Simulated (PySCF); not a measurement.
**C₆ coefficients of unlike pairs at TPSS**

Calculated with PySCF 2.14 from the dipole response of each species, C₆(A,B) = (3/π) ∫ α_A(iu) α_B(iu) du, in atomic units, from isotropic polarisabilities. For ions this is the dispersion term alone; charge-induced terms of lower order in 1/R come first.

```
species           configuration                                                                               basis      relativity  α (bohr³)  C₆ (like pair)
   Cr³⁺           [Ar] 3d3 (4F)  x2c-QZVPPall with one added diffuse shell each of s, p, d, f, g type (12s8p6d4f3g)   spin-free X2C      2.165           5.460
     Ra           [Rn] 7s2 (1S)                                                      aug-cc-pwCVTZ-X2C (12s11p9d5f)   spin-free X2C      282.9            6014
    Ta⁺  [Xe] 4f14 5d3 6s1 (5F)                                           aug-cc-pVTZ-PP with ECP60MDF (6s6p5d3f2g)  core potential      42.87           375.3
     Cr       [Ar] 3d5 4s1 (7S)  x2c-QZVPPall with one added diffuse shell each of s, p, d, f, g type (12s8p6d4f3g)   spin-free X2C      73.18           619.3
```

Q: Estimate C₆ for Cr with Ra.

A: The integral gives 1889. The combination rule 2 C_A C_B / (C_A α_B/α_A + C_B α_A/α_B) gives 1886 and the geometric mean 1930.

No spin-orbit coupling is included.

The other pairs:

| pair | C₆ |
| --- | --- |
| Cr, Cr³⁺ | 38.21 |
| Ta⁺, Cr³⁺ | 35.58 |
| Ra, Cr³⁺ | 99.66 |
| Ta⁺, Ra | 1356 |
| Cr, Ta⁺ | 467.2 |
